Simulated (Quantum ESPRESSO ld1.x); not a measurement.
The plutonium ion Pu44+, configuration [Kr] 4d10 4f4. All-electron calculation, Dirac Kohn-Sham, LDA (Slater exchange, VWN5 correlation), spin-unpolarised, spherical densities, point nucleus; open shells are shared between the two j in proportion to 2j + 1. Program: ld1.x of Quantum ESPRESSO 7.5.

Spin-orbit splittings of the eigenvalues, e(l+1/2) - e(l-1/2), with zeta = 2 splitting/(2l+1) and mean radii in bohr:

| shell | occ. | splitting (eV) | zeta (eV) | <r> j=l-1/2 | <r> j=l+1/2 |
|---|---|---|---|---|---|
| 2p | 6 | 4262 | 2841 | 0.04413 | 0.05464 |
| 3p | 6 | 998.8 | 665.9 | 0.1330 | 0.1515 |
| 3d | 10 | 200.6 | 80.24 | 0.1304 | 0.1358 |
| 4p | 6 | 300.1 | 200.1 | 0.2916 | 0.3220 |
| 4d | 10 | 58.62 | 23.45 | 0.3114 | 0.3197 |
| 4f | 4 | ? | ? | 0.2928 | 0.2965 |

Estimate the 4f splitting.

Answer. 17.50 eV (zeta = 4.999 eV).

The calculation behind this took 0.74 s of wall time on one thread (processor not recorded).
